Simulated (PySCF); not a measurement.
CH5ClO3Si. Atoms are numbered in the order given.

```xyz
11

C      2.3652    -0.4174     0.1348
O      1.1189    -0.9278    -0.2968
Si    -0.3512    -0.3127     0.0701
O     -0.6185    -0.4619     1.6824
O     -1.5259    -1.1079    -0.7554
Cl    -0.3668     1.7002    -0.4637
H      2.4823    -0.5224     1.2271
H      3.1644    -0.9885    -0.3606
H      2.4762     0.6486    -0.1299
H     -1.4508    -0.1254     2.0339
H     -1.5085    -1.0523    -1.7180
```

Geometry: B3LYP-D3(BJ)/def2-SVP. The values are those of a single conformer.

These are PBE/def2-TZVP run with PySCF values and carry that method's errors.

ESP charges are fitted to the potential on shells at 1.4 to 2.0 van der Waals radii. Atomic charges (e):

```
atom    IAO  ESP fit  Löwdin  Mulliken  meta-Löwdin
----  -----  -------  ------  --------  -----------
C1      ___    -0.32   -0.36     -0.21        -0.13
O2    -0.62    -0.17    0.11     -0.27        -0.59
Si3     ___     0.50   -0.51      0.63         1.41
O4    -0.77    -0.53   -0.07     -0.46        -0.72
O5    -0.77    -0.54   -0.07     -0.46        -0.72
Cl6     ___    -0.19    0.21     -0.25        -0.33
H7     0.14     0.16    0.11      0.13         0.11
H8     0.16     0.14    0.11      0.13         0.13
H9     0.14     0.12    0.11      0.12         0.11
H10    0.38     0.42    0.19      0.32         0.36
H11    0.38     0.40    0.19      0.32         0.36
```

Question: What belongs in the gaps? (An estimate is asked for; the answer gives what the named calculation found.)

Answer: 
- C1, IAO: -0.21
- Si3, IAO: 1.53
- Cl6, IAO: -0.35

Computed Mayer and Wiberg (Löwdin basis) orders of the bonds:
| bond | Mayer | Wiberg |
|---|---|---|
| C1–O2 | 0.96 | 1.50 |
| O2–Si3 | 1.25 | 1.59 |
| Si3–O4 | 1.29 | 1.71 |
| Si3–O5 | 1.29 | 1.71 |
| Si3–Cl6 | 1.11 | 1.73 |
| C1–H7 | 0.96 | 0.94 |
| C1–H8 | 0.97 | 0.94 |
| C1–H9 | 0.96 | 0.93 |
| O4–H10 | 0.87 | 1.01 |
| O5–H11 | 0.87 | 1.01 |
